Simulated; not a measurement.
Reactions of C3H6BCl, SMILES `CC=CBCl`.

Program: an electronic-structure code. Geometries: PBE0-D4/def2-TZVP. ΔE: electronic, gas phase. CCSD(T)/CBS is the MP2 limit (def2-TZVPP, def2-QZVPP) plus CCSD(T) − MP2 in def2-TZVPP, frozen cores. This one scheme is used for every species, atoms too. Double bonds are as drawn, so ΔE can hold a change between cis and trans. Open shells (•) are unrestricted, without spin–orbit coupling. Spin–orbit coupling would lower the free atoms: a little for B, C, Cl. One conformer a species, not always the lowest.

| reaction | MP2/CBS(def2) (kcal/mol) |
| --- | --- |
| `C/C=C\BCl` → `C[C@@H]1B[C@H]1Cl` | 54.7 |
| `C/C=C\BCl` + `CCCCCCCCCCC` → `CCCCCCCCCCCC` + `C=CBCl` | 3.7 |
| `C/C=C\BCl` + `C#N` → `N#CBCl` + propene | -2.1 |
| `C/C=C\BCl` → `CB/C=C/Cl` | 27.0 |
| `C/C=C\BCl` + NH₃ → `C/C=C\BN` + HCl | -6.6 |
| `C/C=C\BCl` → `C=CBCl` + `[CH2]` (triplet) | 109.9 |
| `C/C=C\BCl` → B• + 3 C• + Cl• + 6 H• | 1069.3 |
| `C/C=C\BCl` + `[AlH3]` → `C/C=[CH]/[AlH2]` + `BCl` | 3.5 |
| `C/C=C\BCl` + CH₃SH → `CSBCl` + propene | -15.2 |
| `C/C=C\BCl` + `OC(F)(F)F` → `FC(F)(F)OBCl` + propene | -20.3 |

Task: Give the CCSD(T)/CBS values in the same order. (An estimate is asked.)

Result: Computed: 55.8, 3.3, -2.4, 26.7, -7.5, 106.4, 1050.6, 3.5, -14.6, -21.1 kcal/mol.

Largest T1 diagnostic: 0.014, for `N#CBCl`.

Wall times of runs on species here: MP2/def2-QZVPP single point (13 runs), 5 to 52 s each. They ran on 2 to 11 threads of various AMD EPYC, Arm Neoverse and Intel Xeon processors (where recorded), plus one NVIDIA H100 GPU for 3 of the runs. Some shared hosts and GPUs; development build.
